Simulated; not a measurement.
CH6BFN2O (`NB(O)NCF`), relaxed with RKS PBE-D4/def2-SVP from a rough embedded geometry. The force threshold is 0.03 eV/Å; the program also tests the step.

Total charge 0; spin multiplicity 1.

Start:

```xyz
12

N    -0.365    0.687    1.522
B    -0.306    0.693   -0.011
O    -1.228    1.528   -0.737
N     0.791   -0.062   -0.814
C     0.564   -1.551   -0.568
F    -0.643   -1.958   -1.173
H    -0.255    1.620    1.850
H    -1.324    0.337    1.719
H    -0.793    2.448   -0.829
H     1.662    0.154   -0.378
H     0.526   -1.813    0.503
H     1.371   -2.084   -1.084
```

```json
{"step": "1", "energy (eV)": "-9538.1340", "largest force (eV/Å)": "3.228", "largest move (Å)": "0.000"}
{"step": "2", "energy (eV)": "-9538.4535", "largest force (eV/Å)": "1.660", "largest move (Å)": "0.194"}
{"step": "3", "energy (eV)": "-9538.6617", "largest force (eV/Å)": "1.769", "largest move (Å)": "0.174"}
{"step": "4", "energy (eV)": "-9538.8842", "largest force (eV/Å)": "2.876", "largest move (Å)": "0.195"}
{"step": "5", "energy (eV)": "-9539.0678", "largest force (eV/Å)": "2.533", "largest move (Å)": "0.193"}
{"step": "6", "energy (eV)": "-9539.3836", "largest force (eV/Å)": "1.009", "largest move (Å)": "0.200"}
{"step": "7", "energy (eV)": "-9539.5823", "largest force (eV/Å)": "0.958", "largest move (Å)": "0.200"}
{"step": "8", "energy (eV)": "-9539.7535", "largest force (eV/Å)": "1.487", "largest move (Å)": "0.195"}
{"step": "9", "energy (eV)": "-9539.9516", "largest force (eV/Å)": "1.082", "largest move (Å)": "0.195"}
{"step": "10", "energy (eV)": "-9540.1301", "largest force (eV/Å)": "1.020", "largest move (Å)": "0.200"}
{"step": "11", "energy (eV)": "-9540.2654", "largest force (eV/Å)": "1.120", "largest move (Å)": "0.195"}
{"step": "12", "energy (eV)": "-9540.4113", "largest force (eV/Å)": "0.827", "largest move (Å)": "0.200"}
{"step": "13", "energy (eV)": "-9540.5023", "largest force (eV/Å)": "0.870", "largest move (Å)": "0.200"}
{"step": "14", "energy (eV)": "-9540.5667", "largest force (eV/Å)": "1.093", "largest move (Å)": "0.195"}
{"step": "15", "energy (eV)": "-9540.6058", "largest force (eV/Å)": "1.025", "largest move (Å)": "0.149"}
{"step": "16 (rejected)", "energy (eV)": "-9540.5632", "largest force (eV/Å)": "0.807", "largest move (Å)": "0.200"}
{"step": "17", "energy (eV)": "-9540.6490", "largest force (eV/Å)": "0.206", "largest move (Å)": "0.097"}
{"step": "18", "energy (eV)": "-9540.6580", "largest force (eV/Å)": "0.072", "largest move (Å)": "0.092"}
{"step": "19", "energy (eV)": "-9540.6622", "largest force (eV/Å)": "0.060", "largest move (Å)": "0.044"}
{"step": "20", "energy (eV)": "-9540.6692", "largest force (eV/Å)": "0.623", "largest move (Å)": "0.195"}
{"step": "21", "energy (eV)": "-9540.6859", "largest force (eV/Å)": "0.375", "largest move (Å)": "0.074"}
{"step": "22", "energy (eV)": "-9540.7040", "largest force (eV/Å)": "0.195", "largest move (Å)": "0.127"}
{"step": "23", "energy (eV)": "-9540.7132", "largest force (eV/Å)": "0.537", "largest move (Å)": "0.195"}
{"step": "24", "energy (eV)": "-9540.7238", "largest force (eV/Å)": "0.209", "largest move (Å)": "0.049"}
{"step": "25", "energy (eV)": "-9540.7259", "largest force (eV/Å)": "0.055", "largest move (Å)": "0.030"}
{"step": "26", "energy (eV)": "-9540.7262", "largest force (eV/Å)": "0.027", "largest move (Å)": "0.011"}
```

End:

```xyz
12

N    -0.808    0.520    1.296
B    -0.229    0.920    0.062
O    -0.271    2.256   -0.301
N     0.447   -0.073   -0.766
C     0.640   -1.396   -0.320
F    -0.569   -2.138   -0.226
H    -1.242    1.201    1.916
H    -1.129   -0.438    1.432
H     0.359    2.459   -1.012
H     0.430    0.041   -1.782
H     1.066   -1.390    0.707
H     1.305   -1.962   -1.006
```

Hardware: 4 threads of an Intel Xeon 6975P-C on a shared host. Wall time 25 s, peak host memory 0.22 GiB.
